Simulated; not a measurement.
Reactions of `[CH3][GeH2][Se]C`.

Isolated molecules relaxed with PBE0-D4/def2-TZVP; ΔE leaves out vibrations. CCSD(T)/CBS adds triple-zeta CCSD(T) − MP2 to the extrapolated MP2 energy (def2 sets, frozen cores). This one scheme is used for every species. DFT in def2-TZVPP. Elements past krypton have def2 core potentials. For As, Br, Ge, I, Se outer-core shells are correlated without core-valence functions, which leaves a few kJ/mol of doubt a bond. Scalar relativity is left out up to krypton. One conformer a species, not always the lowest.

| reaction | CCSD(T)/CBS(def2) (kcal/mol) |
| --- | --- |
| `[CH3][GeH2][Se]C` + `[SiH3][AlH][Br]` → `[CH3][Al]([SiH3])[Br]` + `C[Se][GeH3]` | -3.2 |
| `[CH3][GeH2][Se]C` + H₂ → `C[SeH]` + `[CH3][GeH3]` | ? |
| `[CH3][GeH2][Se]C` + `CC=[Se]` → `[CH3][GeH2][CH]=[Se]` + `C[Se]C` | 20.6 |
| `[CH3][GeH2][Se]C` + `[SiH3][SeH]` → `C[Se][Se][SiH3]` + `[CH3][GeH3]` | 10.1 |
| `[CH3][GeH2][Se]C` + HI → `[CH3][GeH2][I]` + `C[SeH]` | -7.2 |
| `[CH3][GeH2][Se]C` + `FB1[SiH2][SiH2]1` → `C[Se][GeH2][F]` + `CB1[SiH2][SiH2]1` | ? |
| `[CH3][GeH2][Se]C` + CH₃SH → `C[S][GeH2][CH3]` + `C[SeH]` | 3.2 |
| `[CH3][GeH2][Se]C` + H₂ → `[CH3][GeH2][SeH]` + CH₄ | ? |
| `[CH3][GeH2][Se]C` + `[AsH3]` → `C[Se][AsH2]` + `[CH3][GeH3]` | 6.7 |
| `[CH3][GeH2][Se]C` + `C[SiH2]OB[SiH3]` → `C[SiH2][O][GeH2][CH3]` + `C[Se]B[SiH3]` | 9.1 |

Problem. Fill in the missing values. (Estimate.)

Solution. The program gave: `[CH3][GeH2][Se]C` + H₂ → `C[SeH]` + `[CH3][GeH3]`: +10.5 kcal/mol; `[CH3][GeH2][Se]C` + `FB1[SiH2][SiH2]1` → `C[Se][GeH2][F]` + `CB1[SiH2][SiH2]1`: +5.4 kcal/mol; `[CH3][GeH2][Se]C` + H₂ → `[CH3][GeH2][SeH]` + CH₄: -17.7 kcal/mol.

Largest T1 diagnostic: 0.017, for `FB1[SiH2][SiH2]1`.

Wall-clock times of runs on species here (2 to 15 atoms): PBE0-D4/def2-TZVPP single point (26 runs), 0.05 to 8.5 s each on 2 to 4 threads, plus one NVIDIA H100 GPU for one of the runs; PBE0-D4/def2-TZVP vibrational analysis (23 runs), 0.15 s to 7.1 min each on 2 to 4 threads. They ran on various AMD EPYC, Arm Neoverse and Intel Xeon processors (where recorded). Some hosts and some GPUs were shared with other jobs. The program was a development build.
